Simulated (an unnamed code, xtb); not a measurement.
One start relaxed at several levels (xtb for GFN2-xTB, else the unnamed code in def2-TZVP; the unnamed code runs restricted): H6S2Si2 (intended: SMILES [SiH3]SS[SiH3]), all coordinates scaled by 0.85.

```xyz
10

Si     0.1040     1.1100    -1.2718
S     -0.7544    -0.4959    -1.1298
S     -1.3326    -0.1312     0.5463
Si     0.0363    -1.0678     1.3110
H     -0.7231     2.0381    -1.1416
H      0.6464     1.1921    -2.3947
H      0.9774     1.2035    -0.3829
H     -0.0125    -2.2591     0.9359
H     -0.0728    -1.0198     2.5551
H      1.1314    -0.5697     0.9724
```
Charge 0, spin multiplicity 1.

Bonds are judged by distance (1.2 times the sum of covalent radii, 1.32 for bridging hydrogen, 1.5 where pieces are held stiffly; atoms across a flat four-ring of two O, N, S or halogen bridges, and doubly bridged s-block atoms, are not joined).

```tsv
level	first stationary point	lowering from it (kcal/mol)	final structure	point group	S–S bonds (Å)	S–Si bonds (Å)	Si–H bonds (Å)	lowest mode (cm⁻¹)	rough cost (core-s, shared machine)
GFN2-xTB	minimum	0.0	same bonds	C2	2.070	2.157	1.452 to 1.459	33	-
PBE	minimum	0.0	same bonds	C2	2.104	2.159	1.493 to 1.496	63	300
PBE0	minimum	0.0	same bonds	C2	(withheld)	(withheld)	(withheld)	68	400
```

Question: Estimate the withheld PBE0 entries.

Answer: 
- PBE0, S–S bonds (Å): 2.082
- PBE0, S–Si bonds (Å): 2.144
- PBE0, Si–H bonds (Å): 1.483 to 1.486

PBE: Another start of this set ends 26.7 kcal/mol lower at this level (H4S2Si2 + H2, closest contact S···H 3.28 Å; C1).
